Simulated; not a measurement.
Consider the homolysis of the C–Si bond: `O[SiH2]C[Si](O)(O)O` → `[CH2][SiH2]O`• + `O[Si](O)O`•.

Computed with an electronic-structure code on PBE0-D4/def2-TZVP structures; ΔE is electronic, products minus reactants. CCSD(T)/CBS is the MP2 limit (def2-TZVPP, def2-QZVPP) plus CCSD(T) − MP2 in def2-TZVPP, frozen cores. DFT in def2-TZVPP. B3LYP here is the variant with VWN-RPA as its local correlation; programs differ in this. Open shells (•) are unrestricted, without spin–orbit coupling. One conformer a species, not always the lowest.

| species | B3LYP energy (Eh) |
| --- | --- |
| `O[SiH2]C[Si](O)(O)O` | -923.26091 |
| `[CH2][SiH2]O`• | -405.90303 |
| `O[Si](O)O`• | -517.20887 |

Q: Work out ΔE.

A: ΔE = (-405.90303) + (-517.20887) − (-923.26091) = 0.14901 Eh = +4.05 eV. CCSD(T)/CBS gives +4.55 eV.

Largest T1 diagnostic among the species: 0.014.

In def2-TZVPP, CCSD(T) changes the Hartree–Fock value by +1.25 eV (the triples alone add +0.11 eV) and MP2 changes it by +1.38 eV; breaking electron pairs costs correlation energy, which Hartree–Fock lacks. The D4 term adds +0.26 eV with B3LYP and +0.14 eV with PBE0; it sums over pairs of atoms, weighted by their polarisabilities, and B3LYP, whose exchange is more repulsive, gets the larger term. From PBE to PBE0 (25 % exact exchange), in def2-TZVPP and without D4, ΔE moves by +0.09 eV.

Wall-clock times of runs on species here (7 to 15 atoms): PBE0-D4/def2-TZVPP single point (3 runs), 3 to 10 s each on 2 threads, plus one NVIDIA H100 GPU for one of the runs; PBE0-D4/def2-TZVP vibrational analysis (2 runs), 63 to 81 s each on 2 threads. The processor was AMD EPYC 7R13 (where recorded). Some hosts and some GPUs were shared with other jobs. The program was a development build.
